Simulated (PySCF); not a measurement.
**Fm⁶⁷⁺ (fermium, charge +67) across methods**

[Ar] 3d10 4s2 4p3, high-spin 4S determinant. All numbers are calculated (PySCF 2.14, no relativity, point nucleus, in an uncontracted even-tempered set (17 s from 12 bohr⁻², ratio 2.5; 11 p from 15 bohr⁻², ratio 2.5; 7 d from 27 bohr⁻², ratio 2.5; 4 f from 71 bohr⁻², ratio 2.7; 4 g from 110 bohr⁻², ratio 2.7)).

```json
{"method": "revPBE", "E (hartree)": "-27313.11", "mean ε 4s α (eV)": "-4808.1", "mean ε 4s β (eV)": "-4786.2", "mean ε 4p α (eV)": "-4683.1", "Σ⟨r²⟩ (bohr²)": "0.8875", "⟨S²⟩": "3.750"}
{"method": "UHF", "E (hartree)": "-27312.07395", "mean ε 4s α (eV)": "-4866.9", "mean ε 4s β (eV)": "-4812.0", "mean ε 4p α (eV)": "-4721.1", "Σ⟨r²⟩ (bohr²)": "0.8880", "⟨S²⟩": "3.750"}
{"method": "PBE0", "E (hartree)": "-27312.91", "mean ε 4s α (eV)": "-4823.0", "mean ε 4s β (eV)": "-4793.9", "mean ε 4p α (eV)": "-4692.9", "Σ⟨r²⟩ (bohr²)": "0.8876", "⟨S²⟩": "3.750"}
{"method": "LDA", "E (hartree)": "-27300.63", "mean ε 4s α (eV)": "-4806.3", "mean ε 4s β (eV)": "-4787.7", "mean ε 4p α (eV)": "-4682.5", "Σ⟨r²⟩ (bohr²)": "0.8877", "⟨S²⟩": "3.750"}
{"method": "r2SCAN", "E (hartree)": "-27313.37", "mean ε 4s α (eV)": "-4814.6", "mean ε 4s β (eV)": "-4785.2", "mean ε 4p α (eV)": "-4685.8", "Σ⟨r²⟩ (bohr²)": "0.8880", "⟨S²⟩": "3.750"}
{"method": "BHandHLYP", "E (hartree)": "-27314.00", "mean ε 4s α (eV)": "-4838.0", "mean ε 4s β (eV)": "-4800.6", "mean ε 4p α (eV)": "-4702.8", "Σ⟨r²⟩ (bohr²)": "0.8877", "⟨S²⟩": "3.750"}
```

(1) Estimate the same row for PBE.

A non-relativistic calculation at this Z misses sizeable relativistic shifts. Spin-orbit coupling, which splits the p, d and f shells strongly at this Z, is absent. Spin-orbit coupling is strong in this species (close to jj coupling), so the high-spin LS determinant is a model state, not a physical level.

Answers

(1) E (hartree) = -27312.55; mean ε 4s α (eV) = -4807.8; mean ε 4s β (eV) = -4787.2; mean ε 4p α (eV) = -4683.0; Σ⟨r²⟩ (bohr²) = 0.8875; ⟨S²⟩ = 3.750.
